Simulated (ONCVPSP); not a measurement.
## PBE ONCV dataset for samarium (Sm), scalar-relativistic all-electron reference.

ONCVPSP 4.0.1 was run on this input:

```
# ATOM AND REFERENCE CONFIGURATION
# atsym  z   nc   nv     iexc    psfile
  Sm 62.00    9    4        4      upf
#
#   n    l    f
    1    0    2.00
    2    0    2.00
    2    1    6.00
    3    0    2.00
    3    1    6.00
    3    2   10.00
    4    0    2.00
    4    1    6.00
    4    2   10.00
    4    3    6.00
    5    0    2.00
    5    1    6.00
    6    0    2.00
#
# PSEUDOPOTENTIAL AND OPTIMIZATION
# lmax
    3
#
#   l,   rc,      ep,       ncon, nbas, qcut
    0    2.60    0.00    4    7    5.90
    1    2.25    0.00    4    8    5.80
    2    2.10    0.18    4    8    3.90
    3    0.95    0.00    4    8   18.90
#
# LOCAL POTENTIAL
# lloc, lpopt,  rc(5),   dvloc0
    3    5    0.95    0.00
#
# VANDERBILT-KLEINMAN-BYLANDER PROJECTORs
# l, nproj, debl
    0    2    2.80
    1    1    2.80
    2    2    1.30
    3    0    1.00
#
# MODEL CORE CHARGE
# icmod, fcfact, rcfact
    3    2.00    1.05
#
# LOG DERIVATIVE ANALYSIS
# epsh1, epsh2, depsh
   -3.00    5.00    0.02
#
# OUTPUT GRID
# rlmax, drl
    6.00    0.01
#
# TEST CONFIGURATIONS
# ncnf
    4
# nvcnf
#   n    l    f
    4
    4    3    6.00
    5    0    2.00
    5    1    6.00
    6    0    1.00
#
    4
    4    3    6.00
    5    0    2.00
    5    1    6.00
    6    0    0.00
#
    4
    4    3    5.00
    5    0    2.00
    5    1    6.00
    6    0    0.00
#
    4
    4    3    5.00
    5    0    2.00
    5    1    6.00
    6    0    2.00
#
```

Command:

```bash
oncvpsp.x < Sm.dat > Sm.out
```

The program printed (shortened: citation, most of the input echo, consistency checks and plot data are left out):

```
ONCVPSP  (Optimized Norm-Conservinng Vanderbilt PSeudopotential)
scalar-relativistic version 4.0.1

#   n    l    f        energy (Ha)
    1    0    2.00    -1.7154676E+03
    2    0    2.00    -2.8032244E+02
    2    1    6.00    -2.5004180E+02
    3    0    2.00    -6.1417519E+01
    3    1    6.00    -5.1953107E+01
    3    2   10.00    -3.9146930E+01
    4    0    2.00    -1.2203934E+01
    4    1    6.00    -9.0943445E+00
    4    2   10.00    -4.7332855E+00
    4    3    6.00    -9.0797660E-02
    5    0    2.00    -1.5901297E+00
    5    1    6.00    -8.5372802E-01
    6    0    2.00    -1.3165857E-01

Reference configufation results
  iterations    36
  all-electron total energy (Ha)   -1.04272129D+04

Begin loop to  construct optimized pseudo wave functions
and semi-local pseudopoentials for all angular momenta

Calculating optimized projector #   1

 for l=   0

    Fraction of norm inside rc  0.982126
    Optimizing pswf for qcut=   5.90 a_B^-1,  ecut=  17.42 Ha
    Residual kinetic energy error=  2.73D-08 Ha

    Energy error per electron        Cutoff
         Ha          eV             Ha
         0.01000     0.27211        5.89
         0.00100     0.02721        9.19
         0.00010     0.00272       11.53
         0.00001     0.00027       13.41

Calculating optimized projector #   2

 for l=   0

    Fraction of norm inside rc  0.099535
    Optimizing pswf for qcut=   5.90 a_B^-1,  ecut=  17.42 Ha
    Residual kinetic energy error=  4.45D-08 Ha

    Energy error per electron        Cutoff
         Ha          eV             Ha
         0.01000     0.27211        2.49
         0.00100     0.02721        8.33
         0.00010     0.00272       11.15
         0.00001     0.00027       13.40

Calculating optimized projector #   1

 for l=   1

    Fraction of norm inside rc  0.853557
    Optimizing pswf for qcut=   5.80 a_B^-1,  ecut=  16.79 Ha
    Residual kinetic energy error=  1.74D-06 Ha

    Energy error per electron        Cutoff
         Ha          eV             Ha
         0.01000     0.27211        4.57
         0.00100     0.02721        9.21
         0.00010     0.00272       12.92
         0.00001     0.00027       15.21

WARNING wellstate: moderately localized bound state found for n= 5 l=  2
WARNING scattering state with energy  0.05000000
WARNING will be used for the first projector

   Wellstate for l =  2  n =  6
     eigenvalue =   0.0500
     asymptotic potential =   0.5500
     half-point radius = 25.6034

   Wellstate for l =  2  n =  6
     eigenvalue =   1.3500
     asymptotic potential =   1.8500
     half-point radius =  3.3488

Calculating optimized projector #   1

 for l=   2

    Fraction of norm inside rc  0.047567
    Optimizing pswf for qcut=   3.90 a_B^-1,  ecut=   7.60 Ha
    Residual kinetic energy error=  9.52D-05 Ha

    Energy error per electron        Cutoff
         Ha          eV             Ha
         0.01000     0.27211        3.34
         0.00100     0.02721        5.59
         0.00010     0.00272        7.54
         0.00001     0.00027       14.12

Calculating optimized projector #   2

 for l=   2

    Fraction of norm inside rc  0.259532
    Optimizing pswf for qcut=   3.90 a_B^-1,  ecut=   7.60 Ha
    Residual kinetic energy error=  2.49D-03 Ha

    Energy error per electron        Cutoff
         Ha          eV             Ha
         0.01000     0.27211        6.51
         0.00100     0.02721        8.47
         0.00010     0.00272       15.77
         0.00001     0.00027       27.09

Calculating optimized projector #   1

 for l=   3

    Fraction of norm inside rc  0.577829
    Optimizing pswf for qcut=  18.91 a_B^-1,  ecut= 178.81 Ha
    Residual kinetic energy error=  6.37D-05 Ha

    Energy error per electron        Cutoff
         Ha          eV             Ha
         0.01000     0.27211      122.38
         0.00100     0.02721      142.79
         0.00010     0.00272      164.93

Construct Vanderbilt / Kleinmman-Bylander projectors

B matrix Hermiticity error, ll=   0
   1   2    1.0280E-04

  Orthonormal projector coefficients  2.8447E+01  1.2178E+00

B matrix Hermiticity error, ll=   2
   1   2   -4.2103E-05

  Orthonormal projector coefficients  1.0374E+01  5.8151E-01

Model core correction analysis
  based on d2Exc/dn_idn_j

d2excae - all-electron derivatives

   -1.790798D-02   -1.288973D-02   -1.001067D-02   -1.576874D-03
   -1.288946D-02   -2.569718D-02   -2.238686D-02   -1.488716D-03
   -1.001041D-02   -2.238681D-02   -2.276851D-02   -2.631177D-03
   -1.576527D-03   -1.488254D-03   -2.630176D-03   -2.605317D-02

d2excps - pseudofunction derivatives with no core correction

   -4.581255D-02   -2.366491D-02   -1.412657D-02   -2.365887D-03
   -2.366557D-02   -2.552711D-02   -2.221874D-02   -1.599247D-03
   -1.412659D-02   -2.221865D-02   -2.329572D-02   -2.688510D-03
   -2.365616D-03   -1.598809D-03   -2.687509D-03   -2.606738D-02

rms 2nd derivative error    8.087096E-03

rmatch, rhocmatch    0.9850    8.6521

Teter function model core charge with specified parameters

d2excps - pseudofunction derivatives with core correction

   -4.019657D-02   -2.152623D-02   -1.358672D-02   -2.194370D-03
   -2.152637D-02   -2.515111D-02   -2.200416D-02   -1.564275D-03
   -1.358660D-02   -2.200405D-02   -2.325605D-02   -2.665196D-03
   -2.194065D-03   -1.563820D-03   -2.664195D-03   -2.606454D-02

rms 2nd derivative error    6.486280E-03

Pseudoatom total energy  -81.422250

Diagnostic tests using Vanderbilt-Kleinman-Bylander pseudopotentials
  1 or more projectors used as specified by nproj input data

   l    rcore       rmatch      e in        delta e   norm test  slope test

   0   2.6115324   2.6908242  -1.5901297   0.0000002   1.0000879   1.0000768
   0   2.6115324   2.6908242  -0.1316586   0.0000006   0.9999970   0.9999910

   1   2.2622671   2.3309545  -0.8537280  -0.0000013   0.9999973   1.0000024

   2   2.1055624   2.1694918   0.0500000   0.0000035   1.0001001   1.0001001
   2   2.1055624   2.1694918   1.3500000   0.0000021   1.0002005   1.0002005

   3   0.9502474   0.9790989  -0.0907977   0.0000832   1.0000292   0.9998966

 Testing for bound ghosts
   n   l    E NL Schr. Eq   E Basis Diag.   E Cutoff

       0                      -28.498465     28.06  WARNING - GHOST(-)
   1   0       -1.590129       -1.587492     28.06
       0                       -0.294400     28.06  WARNING - GHOST(-)
   2   0       -0.131658       -0.118974     28.06

       1                      -18.317483     43.65  WARNING - GHOST(-)
   2   1       -0.853729       -0.853127     43.65

       2                       -4.495725     77.51  WARNING - GHOST(-)
   3   2       -0.061823       -0.043135     77.51

 Testing for highly-localized positive-energy ghosts
       l    <radius>/rc     E Basis Diag.   E Cutoff

Test configuration 0

   n   l     f        eae           eps        diff
   1   0  2.0000-1715.46762353
   2   0  2.0000 -280.32244389
   2   1  6.0000 -250.04180156
   3   0  2.0000  -61.41751863
   3   1  6.0000  -51.95310750
   3   2 10.0000  -39.14693041
   4   0  2.0000  -12.20393379
   4   1  6.0000   -9.09434452
   4   2 10.0000   -4.73328547
   4   3  6.0000   -0.09079766   -0.09071442    8.32D-05
   5   0  2.0000   -1.59012970   -1.59012949    2.10D-07
   5   1  6.0000   -0.85372802   -0.85372937   -1.35D-06
   6   0  2.0000   -0.13165857   -0.13165792    6.48D-07

    Total energies and differences
      AE_ref= -1.04272129D+04  AE_tst= -1.04272129D+04  dif=  0.00D+00
      PS_ref= -8.14222504D+01  PS_tst= -8.14222504D+01  dif=  0.00D+00
      PSP excitation error=  0.00D+00

Test configuration 1

   n   l     f        eae           eps        diff
   1   0  2.0000-1715.69265027
   2   0  2.0000 -280.54641740
   2   1  6.0000 -250.26591264
   3   0  2.0000  -61.64014715
   3   1  6.0000  -52.17576397
   3   2 10.0000  -39.36971079
   4   0  2.0000  -12.42706189
   4   1  6.0000   -9.31766422
   4   2 10.0000   -4.95690466
   4   3  6.0000   -0.31476968   -0.31508140   -3.12D-04
   5   0  2.0000   -1.81649468   -1.81623003    2.65D-04
   5   1  6.0000   -1.07952524   -1.07946356    6.17D-05
   6   0  1.0000   -0.30941415   -0.30938561    2.85D-05

    Total energies and differences
      AE_ref= -1.04272129D+04  AE_tst= -1.04269940D+04  dif=  2.19D-01
      PS_ref= -8.14222504D+01  PS_tst= -8.12036188D+01  dif=  2.19D-01
      PSP excitation error=  3.32D-04

Test configuration 2

   n   l     f        eae           eps        diff
   1   0  2.0000-1715.95786761
   2   0  2.0000 -280.80988781
   2   1  6.0000 -250.52957424
   3   0  2.0000  -61.90160557
   3   1  6.0000  -52.43726111
   3   2 10.0000  -39.63139218
   4   0  2.0000  -12.68914966
   4   1  6.0000   -9.58000331
   4   2 10.0000   -5.21961853
   4   3  6.0000   -0.57733945   -0.57807491   -7.35D-04
   5   0  2.0000   -2.08170370   -2.08097192    7.32D-04
   5   1  6.0000   -1.34253373   -1.34225707    2.77D-04

    Total energies and differences
      AE_ref= -1.04272129D+04  AE_tst= -1.04265864D+04  dif=  6.27D-01
      PS_ref= -8.14222504D+01  PS_tst= -8.07960469D+01  dif=  6.26D-01
      PSP excitation error=  3.10D-04

Test configuration 3

psatom: WARNING lschvkbb convergence error n,l,iter=   4   3   3
ea(ii),et,emin,emax -9.071442E-02 -9.978586E-02 -9.978586E-02 -9.978586E-02
run_config: WARNING for fully non-local PS atom, stg. 1
 WARNING no output for configuration 4

Test configuration 4

   n   l     f        eae           eps        diff
   1   0  2.0000-1716.00682089
   2   0  2.0000 -280.88368722
   2   1  6.0000 -250.59993339
   3   0  2.0000  -62.00756516
   3   1  6.0000  -52.54252761
   3   2 10.0000  -39.73382585
   4   0  2.0000  -12.77797335
   4   1  6.0000   -9.66278719
   4   2 10.0000   -5.29202078
   4   3  5.0000   -0.60589143   -0.60009703    5.79D-03
   5   0  2.0000   -2.02966084   -2.03823599   -8.58D-03
   5   1  6.0000   -1.26148520   -1.25944608    2.04D-03
   6   0  2.0000   -0.36567146   -0.36580675   -1.35D-04

    Total energies and differences
      AE_ref= -1.04272129D+04  AE_tst= -1.04268754D+04  dif=  3.37D-01
      PS_ref= -8.14222504D+01  PS_tst= -8.10888041D+01  dif=  3.33D-01
      PSP excitation error=  4.05D-03
```

Note: ghosts flagged at negative energy: s at -775.5 eV, s at -8.0 eV, p at -498.4 eV, d at -122.3 eV; no localised positive-energy state flagged. A true bound ghost makes a file unfit for plane-wave use.

The run took about 4.1 s on one core of a shared server CPU.
